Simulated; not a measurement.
Program: an electronic-structure code.

Input file:

```yaml
crystal:
  periodic: [false, false, false]
  atoms:
    - { symbol: B, position_ang: [-0.036261, -0.684107, 0.007673] }
    - { symbol: O, position_ang: [0.045268, -0.402149, 1.326077] }
    - { symbol: H, position_ang: [-0.821407, -0.212909, 1.705274] }
    - { symbol: F, position_ang: [1.062074, -0.965901, -0.665909] }
    - { symbol: F, position_ang: [-1.198387, -0.685913, -0.637721] }
    - { symbol: H, position_ang: [-0.01179, 2.975944, 1.276381] }
    - { symbol: H, position_ang: [0.172202, 2.255834, 1.313827] }
basis:
  gaussian: { orbitals: "6-31G*" }
hamiltonian:
  xc: pbe0
  dispersion: d4
neb:
  order_check: false
  images: 2
  f_tol: 0.05
  max_iterations: 8
  climbing: false
  final_atoms:
    - { symbol: B, position_ang: [0.12992849, 0.50170237, -0.08728609] }
    - { symbol: O, position_ang: [-0.26256914, 0.48404782, 1.67939481] }
    - { symbol: H, position_ang: [0.13456161, -0.35060851, 1.97877976] }
    - { symbol: F, position_ang: [0.87681075, -0.63196978, -0.13957757] }
    - { symbol: F, position_ang: [-1.13142418, 0.38108934, -0.57741074] }
    - { symbol: H, position_ang: [0.68819974, 1.55370354, -0.21473642] }
  initial_path: idpp
```

Run as:

```bash
$ dft run input.yaml --threads 1 --pin off --max-ram 2048MiB --backend cpu --events-out ev --progress --plain --runs-dir out
```

What happens when this is run?

The program refused the input.

```
Error: invalid value for `neb.final_atoms`: lists 6 atoms but crystal.atoms has 7 — the final endpoint must contain the same atoms in the same order
```

Cost: the PBE0-D4/6-31G* path search behind this (7 atoms in its input) lasted 0.03 s of wall time on one thread of Arm Neoverse V2. The host was shared, so the time is rough. The program was a development build.
